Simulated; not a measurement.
Lr94+, 9 electrons, occupied as [He] 2s2 2p5 (the NIST ground configuration).

All-electron calculation, Dirac Kohn-Sham, exchange-only PBE, spin-unpolarised, spherical densities, finite nucleus; open shells fill j = l - 1/2 first; Fermi nuclear charge, rms radius 5.95 fm (estimated from 0.836 A^(1/3) + 0.57 fm). Program: a radial shooting solver on a logarithmic mesh with Libxc functionals.

Energy parts (eV):
| part | energy |
|---|---|
| total | -616153.67 |
| kinetic | 891853.72 |
| electron-nucleus | -1532129.10 |
| Hartree | 29749.74 |
| exchange | -5628.03 |

Orbitals (lengths in bohr, moments of r in powers of bohr):
orbital  occ.  eigenvalue (eV)      <r^2>  <1/r>      <r>
1s1/2       2        -164638.0  0.0001865  152.7  0.01142
2s1/2       2        -40484.34   0.002611  40.45  0.04630
2p1/2       2        -39817.70   0.001730  40.53  0.03664
2p3/2       3        -32709.52   0.002800  26.54  0.04800

The highest occupied level is 2p3/2 at -32710 eV. The density falls to 0.001 e/bohr^3 at r = 0.23 bohr.

Run time: the calculation behind this took 0.03 s of wall time on one thread (processor not recorded).
